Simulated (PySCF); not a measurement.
**Distorted geometries of Eu(OCH3)3**

Eu(OCH3)3 (singlet in the valence; each metal's 4f electrons, 6 of them, lie in its core potential, out of spins and levels). PySCF 2.14.0, RKS TPSS, Eu lcecp-1-SVP with ECP52, O def2-SVP, C def2-SVP, H def2-SVP; non-relativistic Hamiltonian with scalar-relativistic core potentials where named; density fitting; no spin-orbit coupling. Relaxed geometry:

```xyz
16

Eu    0.0000    0.0000    0.0159
O     2.1038    0.0047    0.0024
C     3.5003   -0.0008   -0.0118
H     3.9045    0.7046   -0.7696
H     3.9177    0.3031    0.9722
H     3.9069   -1.0086   -0.2454
O    -1.0559    1.8196    0.0024
C    -1.7494    3.0317   -0.0118
H    -2.5625    3.0291   -0.7696
H    -2.2213    3.2413    0.9722
H    -1.0799    3.8878   -0.2454
O    -1.0478   -1.8243    0.0024
C    -1.7508   -3.0309   -0.0118
H    -1.3420   -3.7337   -0.7696
H    -1.6964   -3.5444    0.9722
H    -2.8269   -2.8791   -0.2454
```

Problem. Order these distorted geometries by energy above the relaxed one, lowest first.
A.
```xyz
16

Eu    0.0556   -0.0778    0.0448
O     2.1411    0.0240   -0.0226
C     3.4736    0.0371   -0.0276
H     3.8901    0.7042   -0.7983
H     3.9399    0.3505    0.9549
H     3.8475   -0.9829   -0.2469
O    -1.0871    1.7823    0.0880
C    -1.7364    3.0121    0.0042
H    -2.5820    2.9842   -0.7504
H    -2.2248    3.2402    0.9527
H    -1.0938    3.8917   -0.2663
O    -1.0412   -1.8719    0.0126
C    -1.7387   -2.9830   -0.0454
H    -1.3129   -3.7070   -0.7593
H    -1.6553   -3.5329    0.9630
H    -2.8758   -2.8709   -0.2442
```
B.
```xyz
16

Eu    0.0432   -0.1037   -0.0282
O     1.9151    0.1498    0.0967
C     3.1946   -0.2314    0.0764
H     3.8440    0.6703   -0.8600
H     3.8640    0.4981    1.0316
H     3.7446   -0.9602   -0.0026
O    -0.9879    1.9022    0.0170
C    -1.7204    3.0515   -0.0087
H    -2.4701    3.2319   -0.5723
H    -2.2371    3.1784    1.0639
H    -1.2301    3.7300   -0.3647
O    -0.8416   -1.8933    0.0218
C    -1.3813   -3.0443   -0.3182
H    -1.3205   -3.6669   -0.8037
H    -1.8689   -3.5291    0.7844
H    -2.5478   -2.9834   -0.2740
```
C.
```xyz
16

Eu   -0.0105   -0.0403   -0.0267
O     2.1086    0.0542    0.0275
C     3.5489   -0.0149   -0.0564
H     3.8945    0.6542   -0.7832
H     3.9139    0.2372    1.0310
H     3.9016   -0.9361   -0.2529
O    -1.0583    1.8354    0.0457
C    -1.8634    3.0745    0.0184
H    -2.5548    2.9743   -0.8301
H    -2.2066    3.2825    0.8533
H    -1.1143    3.7424   -0.1646
O    -1.0183   -1.8138    0.0314
C    -1.7482   -3.0337   -0.0325
H    -1.2787   -3.6637   -0.7586
H    -1.6942   -3.4012    1.0121
H    -2.8201   -2.9509   -0.2552
```

Solution. A (0.42 eV), C (1.80 eV), B (11.55 eV).

Problem. Which forces (eV/Å) act in the one that lies 0.42 eV up?

Solution. 
```
Eu  -1.00  1.33  0.07
O   -2.50  0.21  0.21
C    2.40 -0.40  0.40
H    0.19  0.29 -0.26
H   -0.28 -0.09 -0.37
H    0.46 -0.11  0.00
O    0.89 -0.82 -0.24
C   -0.59 -0.14 -0.75
H    0.50  0.02  0.24
H   -0.21  0.29  0.63
H    0.07 -0.42  0.07
O    1.56  3.05 -0.19
C   -2.13 -3.18  1.39
H   -0.16 -0.26 -0.50
H   -0.40  0.22 -0.74
H    1.17  0.01  0.03
```
Forces carry noise of the integration grid, about 0.01 to 0.03 eV/Å.

No frequency check is given that shows the relaxed geometry to be a minimum. An lcecp potential fixes the number of 4f electrons, so in runs with it no electron can move into or out of that shell.

Time and hardware: 4 timed runs behind this (inputs of 16 atoms) took 8.5 to 29 s of wall time each, on 4 threads of Intel Xeon 6975P-C (Granite Rapids). The hosts were shared with other jobs.
